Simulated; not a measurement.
Reaction (ligand exchange at the Si–C bond): `CN[SiH2]CN` + NH₃ → `CN[SiH2]N` + CH₃NH₂

Computed with an electronic-structure code on PBE0-D4/def2-TZVP structures; ΔE is electronic, products minus reactants. CBS: MP2 limit from def2 TZ/QZ plus the TZ coupled-cluster correction, frozen cores. This one scheme is used for every species. Each species was taken in one conformer, which may not be the lowest.

`CN[SiH2]CN`:

```xyz
15

C    -0.948   -1.554   -0.979
N    -1.202   -0.634    0.111
Si   -0.007   -0.112    1.232
C     0.942    1.379    0.582
N     1.256    1.138   -0.824
H    -1.186   -2.595   -0.727
H    -1.520   -1.284   -1.873
H     0.109   -1.517   -1.251
H    -2.165   -0.600    0.398
H     0.975   -1.204    1.492
H    -0.712    0.250    2.495
H     1.876    1.452    1.150
H     0.384    2.310    0.773
H     1.800    1.895   -1.218
H     0.399    1.076   -1.360
```

NH₃:

Cartesian coordinates in Å:
```
N 0.166 -0.211 -0.085
H -0.278 0.255 -0.867
H -0.574 -0.536 0.526
H 0.685 0.492 0.425
```

`CN[SiH2]N`:

Z-matrix (Å, degrees):
```
C
N 1 1.444
H 1 1.095 2 111.3
H 1 1.093 2 109.4 3 -118.3
H 1 1.098 2 113.5 3 121.9
Si 2 1.710 1 125.5 3 142.8
H 2 1.008 1 114.0 3 -57.0
N 6 1.711 2 108.2 1 -154.0
H 6 1.494 2 103.6 1 -28.6
H 6 1.495 2 117.4 1 89.6
H 8 1.006 6 121.8 2 61.0
H 8 1.006 6 120.4 2 -147.6
```

CH₃NH₂:

Cartesian coordinates in Å:
```
C 0.192 0.487 -0.221
N -0.396 -0.816 0.038
H 0.636 0.985 0.653
H -0.571 1.153 -0.631
H 0.970 0.389 -0.981
H -1.129 -0.745 0.733
H 0.297 -1.453 0.410
```

```tsv
species	CCSD(T)/CBS(def2) energy (Eh)
`CN[SiH2]CN`	-480.61668
NH₃	-56.50880
`CN[SiH2]N`	-441.39942
CH₃NH₂	-95.75281
```

Problem. Work out ΔE.

Solution. ΔE = (-441.39942) + (-95.75281) − (-480.61668) − (-56.50880) = -0.02675 Eh = -70.2 kJ/mol.

Largest T1 diagnostic among the species: 0.010.

The D4 term adds +7.4 kJ/mol with B3LYP and +4.3 kJ/mol with PBE0; it sums over pairs of atoms, weighted by their polarisabilities, and B3LYP, whose exchange is more repulsive, gets the larger term. In def2-TZVPP, CCSD(T) changes the Hartree–Fock value by +18.7 kJ/mol (the triples alone add +2.7 kJ/mol) and MP2 changes it by +17.2 kJ/mol. From PBE to PBE0 (25 % exact exchange), in def2-TZVPP and without D4, ΔE moves by −3.3 kJ/mol.

B3LYP here is the variant with VWN-RPA as its local correlation; programs differ in this.

Wall-clock times of runs on species here (4 to 15 atoms): PBE0-D4/def2-TZVPP single point (4 runs), 0.46 to 4.8 s each; PBE0-D4/def2-TZVP relaxation (4 runs), 2.4 to 57 s each; PBE0-D4/def2-TZVP vibrational analysis (3 runs), 7.5 to 99 s each; CCSD(T)/def2-TZVPP single point (4 runs), 1.6 s to 20 min each. They ran on 2 to 4 threads of various AMD EPYC and Arm Neoverse processors (where recorded). Some hosts were shared, so the times are rough. The program was a development build.
